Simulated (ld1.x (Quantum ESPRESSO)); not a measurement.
**Cd: ultrasoft pseudisation with PW91, scalar-relativistic reference atom.**

```
Element                 : Cd (Z = 48)
Generator               : ld1.x (Quantum ESPRESSO) 7.5
Type                    : ultrasoft
Functional              : PW91
Relativity              : scalar-relativistic
Frozen core             : [Kr]
Valence charge          : 12
Reference configuration : 4d10 5s2 5p0
Partial waves           : 5s (bound): rcut 2.40, rcutus 2.60 bohr; 5s channel at -0.1 Ry: rcut 2.40, rcutus 2.60 bohr; 5p (bound, empty): rcut 2.25, rcutus 2.70 bohr; 5p channel at 0.4 Ry: rcut 2.25, rcutus 2.70 bohr; 4d (bound): rcut 1.20, rcutus 1.25 bohr; 4d channel at -0.25 Ry: rcut 1.20, rcutus 1.25 bohr
Local potential         : all-electron potential smoothed inside 1.00 bohr (lloc = -1)
Core correction         : Bessel-smoothed model core inside 1.25 bohr
Augmentation charge     : PSQ, radius 1.25 bohr
```

All-electron outer shells of the reference configuration (PW91, scalar-relativistic, ld1.x):

| shell | level (eV) | outermost node (bohr) | outermost maximum (bohr) |
| --- | --- | --- | --- |
| 4s | -105.97 | 0.43 | 0.79 |
| 4p | -67.02 | 0.43 | 0.84 |
| 4d | -11.79 | 0.42 | 0.98 |
| 5s | -5.73 | 1.07 | 2.32 |
| 5p | -1.24 | 1.20 | 3.33 |

(1) Does this generation succeed?

Answers

(1) No. ld1.x (Quantum ESPRESSO) 7.5 stopped with "find_q: problem finding q": no Bessel wave vectors were found that match the logarithmic derivative at the chosen radius.

Time and hardware: the calculation behind this lasted 0.17 s of wall time on one thread (processor not recorded).
